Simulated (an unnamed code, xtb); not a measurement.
PBE against PBE0 for CH7FSi2 (SMILES FC[SiH2][SiH3]), multiplicity 1. Each level is taken at its own relaxed geometries (xtb for GFN2-xTB; the unnamed code for the rest; where no basis is named, def2-TZVP; DFT functionals carry a dispersion term only where D3 is named).

The structure compared is the lowest at PBE0 among those that both levels reach and that pass the checks made (modes over 15 cm⁻¹, clear bonding, no singlet with degenerate open orbitals and, where defined, T1 under 0.022 for singlets or 0.03 for open shells and <S²> within 0.1 of the pure value). Its geometry at PBE:

```xyz
11

F      1.6150     0.1204    -1.6294
C      1.7088     0.2779    -0.2302
Si     0.2299    -0.5773     0.6335
Si    -1.8184     0.1956    -0.2196
H      2.6690    -0.1555     0.0958
H      1.7288     1.3580    -0.0093
H      0.3451    -2.0605     0.4615
H      0.3386    -0.2630     2.0967
H     -2.9499    -0.4012     0.5579
H     -1.8933     1.6862    -0.0989
H     -1.9737    -0.1806    -1.6582
```
Charge 0, spin multiplicity 1. This is the gauche C1 minimum; the Cs minimum has F–C–Si–Si anti. The two Cs saddles below are different structures: the first has F eclipsing the Si–Si bond, and the second is the anti form with its SiH3 group eclipsed.

```
quantity                                                     GFN2-xTB    PBE   PBE0
-----------------------------------------------------------  --------  -----  -----
Cs saddle (mode on H atoms) above the C1 minimum (kcal/mol)       0.6    1.1    ___
Cs saddle (mode on H atoms) above the Cs minimum (kcal/mol)         -    0.7    ___
mean C–H bond (Å)                                               1.093  1.103    ___
mean C–Si bond (Å)                                              1.923  1.914    ___
mean F–C bond (Å)                                               1.384  1.411    ___
mean Si–H bond (Å)                                              1.467  1.497    ___
mean Si–Si bond (Å)                                             2.314  2.350    ___
highest mode (cm⁻¹)                                              2960   3007    ___
harmonic zero-point energy (kcal/mol)                           42.99  43.28  44.77
```

**Question.** Estimate the withheld PBE0 values from the levels shown.

**Answer.** 
- Cs saddle (mode on H atoms) above the C1 minimum (kcal/mol), PBE0: 1.1
- Cs saddle (mode on H atoms) above the Cs minimum (kcal/mol), PBE0: 0.8
- mean C–H bond (Å), PBE0: 1.095
- mean C–Si bond (Å), PBE0: 1.903
- mean F–C bond (Å), PBE0: 1.391
- mean Si–H bond (Å), PBE0: 1.488
- mean Si–Si bond (Å), PBE0: 2.342
- highest mode (cm⁻¹), PBE0: 3097

PBE − PBE0: Cs saddle (mode on H atoms) above the C1 minimum (kcal/mol) -0.1; Cs saddle (mode on H atoms) above the Cs minimum (kcal/mol) 0.0; mean C–H bond (Å) +0.008; mean C–Si bond (Å) +0.012; mean F–C bond (Å) +0.020; mean Si–H bond (Å) +0.009; mean Si–Si bond (Å) +0.008; highest mode (cm⁻¹) -90; harmonic zero-point energy (kcal/mol) -1.49.

A dash: that level gave no like point that passes the checks.

Energy differences are electronic, without zero-point terms. The ab initio and DFT runs are restricted. Only some starts were tried; other isomers or loose complexes may lie lower. Modes are matched by rank, not by symmetry. 

PBE0 is itself an approximate functional, so these are differences between two approximations. Differences are taken before rounding.
Bonds are judged by distance (1.2 times the sum of covalent radii, 1.32 for bridging hydrogen, 1.5 where pieces are held stiffly; atoms across a flat four-ring of two O, N, S or halogen bridges, and doubly bridged s-block atoms, are not joined).
